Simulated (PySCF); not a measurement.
C2H4BF2N. Atoms are numbered in the order given.

```xyz
10

C     -0.0763    -2.6883     0.0000
N      0.3711    -1.3198     0.0000
C     -0.4933    -0.3815     0.0000
B     -0.0213     1.1139     0.0000
F     -0.9164     2.0901     0.0000
F      1.2497     1.4550     0.0000
H      0.3447    -3.2023     0.8809
H      0.3447    -3.2023    -0.8809
H     -1.1789    -2.8077     0.0000
H     -1.5840    -0.6051     0.0000
```
Charge 0, spin multiplicity 1.

Coordinates come from a B3LYP-D3(BJ)/def2-SVP optimisation. The structure was generated by enumeration; whether it is a known compound was not checked. The values are those of a single conformer.

Level of theory: PBE0/def2-TZVP in PySCF.

ESP charges are fitted to the potential on shells at 1.4 to 2.0 van der Waals radii. Atomic charges (e):

| atom | meta-Löwdin | ESP fit | Löwdin | IAO |
|---|---|---|---|---|
| C1 | -0.24 | -0.13 | -0.33 | -0.31 |
| N2 | -0.17 | (withheld) | 0.14 | -0.20 |
| C3 | -0.12 | (withheld) | -0.17 | -0.18 |
| B4 | 0.65 | 0.55 | -0.84 | 0.75 |
| F5 | -0.29 | (withheld) | 0.34 | -0.32 |
| F6 | -0.28 | (withheld) | 0.36 | -0.31 |
| H7 | 0.14 | 0.12 | 0.13 | 0.17 |
| H8 | 0.14 | 0.12 | 0.13 | 0.17 |
| H9 | 0.09 | 0.07 | 0.11 | 0.12 |
| H10 | 0.09 | 0.01 | 0.14 | 0.11 |

Q: Some entries are withheld; supply them. (Estimate from the structure and the level; the computed values follow.)

A: 
- N2, ESP fit: -0.42
- C3, ESP fit: 0.19
- F5, ESP fit: -0.27
- F6, ESP fit: -0.25

Computed Mayer and Wiberg (Löwdin basis) orders of the bonds:
```tsv
bond	Mayer	Wiberg
C1–N2	0.97	1.41
N2–C3	1.82	2.20
C3–B4	1.00	1.19
B4–F5	1.21	2.09
B4–F6	1.24	2.11
C1–H7	0.95	0.91
C1–H8	0.95	0.91
C1–H9	0.96	0.91
C3–H10	0.92	0.82
```
